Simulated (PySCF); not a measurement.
**Telling isomers of C₆H₃NO₂ apart by NMR**

All values are calculated (PySCF 2.14): couplings computed with B3LYP/pcJ-1 (spin–dipole term left out of most H,H and C,H couplings), GFN2-xTB structure, NMR shieldings at PBE0/pcSseg-1/GIAO. A single conformation, fast rotation and ring inversion assumed for equivalent nuclei, relativity neglected, no solvent.

δ = σ(ref) − σ, references computed at the same level: ¹H (31.72 ppm), ¹³C (186.93 ppm) against TMS. Multiplet labels drop J under 1 Hz and among equivalent protons, and merge close values. Unscaled 3J(H,H) run several per cent high. Where no couplings were computed, multiplicities follow the n + 1 count of equivalent neighbours, and m marks all less simple cases (inequivalent or close neighbours, rings, F or P nearby). Acid and N–H amide carbonyl carbons lie up to 10 ppm further downfield in solution (hydrogen bonding). Shifts are as computed. Against solution values, carbons near 30 ppm lie about +3 ppm off and those near 130 ppm about +5 ppm. Of 1211 compounds with measured shifts, 218 miss one by over three times the rms of a fit or turn the order of signals round; such compounds aren't used in these exercises. OH and NH positions are gas-phase values without hydrogen bonding to other molecules.

(1) Tabulate the signals of `N#CC#C/C=C\C(=O)O`, `C=C1C(C#N)=C1OC=O`, `N#Cc1cccoc1=O` and their relative energies.

(2) What is the quickest way to tell N#CC#C/C=C\C(=O)O from C=C1C(C#N)=C1OC=O?

(3) What is the quickest way to tell C=C1C(C#N)=C1OC=O from N#Cc1cccoc1=O?

(4) What is the quickest way to tell N#CC#C/C=C\C(=O)O from N#Cc1cccoc1=O?

Answers

(1) 
```json
{"SMILES": "N#CC#C/C=C\\C(=O)O", "carbon types": "4×C 2×CH", "δC": "168.8, 146.2, 130.8, 111.2, 94.3, 79.8", "δH": "6.87 (d, 1H), 6.50 (d, 1H), 6.33 (br s, 1H)", "E rel. (kcal/mol)": "33.9"}
{"SMILES": "C=C1C(C#N)=C1OC=O", "carbon types": "4×C 1×CH 1×CH2", "δC": "159.9, 150.5, 118.8, 112.2, 98.1, 72.1", "δH": "8.17 (s, 1H), 4.54 (br s, 1H), 4.37 (br s, 1H)", "E rel. (kcal/mol)": "70.0"}
{"SMILES": "N#Cc1cccoc1=O", "carbon types": "3×C 3×CH", "δC": "165.4, 160.9, 158.9, 119.7, 110.4, 108.1", "δH": "7.89 (m, 1H), 7.87 (m, 1H), 6.29 (m, 1H)", "E rel. (kcal/mol)": "0.0"}
```

Energies are electronic energies at PBE0/pcSseg-1 on these geometries, without zero-point or thermal terms, each for the one conformer computed, which needn't be the lowest.

(2) Both give the same number of carbon signals, but DEPT or the intensities differ. The first has a β carbon of a C=C–C=O unit (CH) at 130.8 ppm, the second a terminal =CH2 carbon at 72.1 ppm. Their most deshielded carbons lie at 168.8 and 159.9 ppm. In the proton spectra the most deshielded non-exchanging signals are 6.87 (d, 1H) and 8.17 (s, 1H).

(3) Both give the same number of carbon signals, but DEPT or the intensities differ. The first has a terminal =CH2 carbon at 72.1 ppm, the second a unsaturated ring CH at 110.4 ppm. Their most deshielded carbons lie at 159.9 and 165.4 ppm.

(4) Both give the same number of carbon signals, but DEPT or the intensities differ. The first has an alkyne carbon (C) at 79.8 ppm, the second a unsaturated ring CH at 110.4 ppm. Their most deshielded carbons lie at 168.8 and 165.4 ppm. In the proton spectra the most deshielded non-exchanging signals are 6.87 (d, 1H) and 7.89 (m, 1H).

Wall times with 12 atoms in the input: PBE0/pcSseg-1 NMR shielding (3 runs), 18 to 20 s each; B3LYP/pcJ-1 indirect spin-spin coupling, 25 s. They ran on one thread (processor not recorded). The times give a sense of scale, and aren't a controlled comparison.
